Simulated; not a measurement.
**Redistribution: C2H4Cl2Si + CH6Cl2Si2 → C2H5ClSi + CH5Cl3Si2**

Gas-phase species: C2H4Cl2Si `C=C[SiH](Cl)Cl`, singlet; CH6Cl2Si2 `[SiH3]C[SiH](Cl)Cl`, singlet; C2H5ClSi `C=C[SiH2]Cl`, singlet; CH5Cl3Si2 `Cl[SiH2]C[SiH](Cl)Cl`, singlet. The partners trade Cl for H; both sit on Si, so the bond types are kept.

Shapes, held fixed at every level: PBE0-D4/def2-TZVP. Flexible molecules stand in one conformer, not always the lowest. Programs: an electronic-structure code. Electronic energies: no zero-point or thermal term.

```tsv
level	kind	ΔE (kJ/mol)	core time (sum over the molecules)
SPW92/def2-TZVPP	LDA	+6.7	27 s
B3LYP-D4/def2-TZVPP	global hybrid	+4.4	1.8 min
PBE0-D4/def2-TZVPP	global hybrid	+4.4	86 s
wB97M-V/def2-TZVPP	range-separated hybrid	+4.1	3.4 min
wB97X-V/def2-TZVPP	range-separated hybrid	+3.4	2.5 min
B2PLYP/def2-TZVPP	double hybrid	+3.1	97 s
CCSD(T)/def2-SVP	coupled cluster or CI	+6.4	–
MP2/def2-TZVPP	perturbation theory	+4.2	–
```

MP2/def2-TZVPP gives ΔE = +4.2 kJ/mol; the levels span +3.1 to +6.7. The median of the levels is +4.3. No measured value is set beside it here. Core time is wall time times threads, on shared x86 and Arm servers, and rough.

Cost: 35 timed runs behind this (inputs of 9 to 11 atoms) needed 0.5 s to 4.6 min of wall time each (median 6.5 s), on 2 to 4 threads of various AMD EPYC and Arm Neoverse processors (where recorded), plus one NVIDIA H100 GPU for 7 of the runs. Some hosts and some GPUs were shared with other jobs. The program was a development build.
